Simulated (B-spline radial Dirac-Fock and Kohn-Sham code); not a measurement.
# Po³⁺: scattering cross sections and density moments

System: polonium as Po³⁺, [Xe] 4f14 5d10 6s2 6p1.

Input file task.json (cfg lists n, l and occupation; rrms is the nuclear radius in fm):

```json
{"items": [{
  "Z": 84,
  "q": 3,
  "cfg": [[1, 0, 2], [2, 0, 2], [2, 1, 6], [3, 0, 2], [3, 1, 6], [3, 2, 10], [4, 0, 2], [4, 1, 6], [4, 2, 10], [4, 3, 14], [5, 0, 2], [5, 1, 6], [5, 2, 10], [6, 0, 2], [6, 1, 1]],
  "A": 209,
  "rrms": 5.5628,
  "do": ["scatter"],
  "s": [0.0, 0.05, 0.1, 0.15, 0.2, 0.25, 0.3, 0.35, 0.4, 0.45, 0.5, 0.6, 0.7, 0.8, 0.9, 1.0, 1.1, 1.2, 1.4, 1.6, 1.8, 2.0, 2.5, 3.0, 3.5, 4.0, 5.0, 6.0],
  "pz": [0, 0.1, 0.14, 0.2, 0.27, 0.38, 0.54, 0.75, 1.0, 1.5, 2.1, 2.9, 4.0, 5.6, 7.9, 11.0, 15.0, 22.0, 30.0, 42.0, 59.0],
  "hv_scatter": [1000, 5000, 8047.8, 20000, 30000, 50000, 500000, 1000000]
}]}
```

Launch: `python xray_run.py task.json out`

Method: Dirac-Fock orbitals of the configuration average with a finite nucleus. Computed with a radial finite-basis atomic code.

| Property | Result |
| --- | --- |
| Sum of ⟨r⟩ | 41.70 bohr |
| Sum of ⟨r²⟩ | 44.53 bohr² |
| Sum of ⟨1/r⟩ | 670.81 per bohr |
| Langevin diamagnetic susceptibility | -35.3 × 10⁻⁶ cm³/mol |
| Lamb shielding (α²/3)Σ⟨1/r⟩ | 11910 ppm |

Coherent scattering is the Thomson cross section weighted by f₀², without anomalous dispersion; incoherent scattering is Klein-Nishina weighted by S. The Lamb formula is the non-relativistic shielding expression. Electron correlation is left out.

```csv
hν (keV),coherent (b),incoherent (b),incoherent per electron (b)
1,4255,0.7373,0.00910
5,2931,7.372,0.0910
8.0478,2149,11.73,0.145
20,852.1,22.41,0.277
30,501.6,27.11,0.335
50,239.7,31.65,0.391
500,4.219,22.80,0.282
1000,1.106,16.92,0.209
```

Incoherent scattering overtakes coherent scattering between 50 and 500 keV.
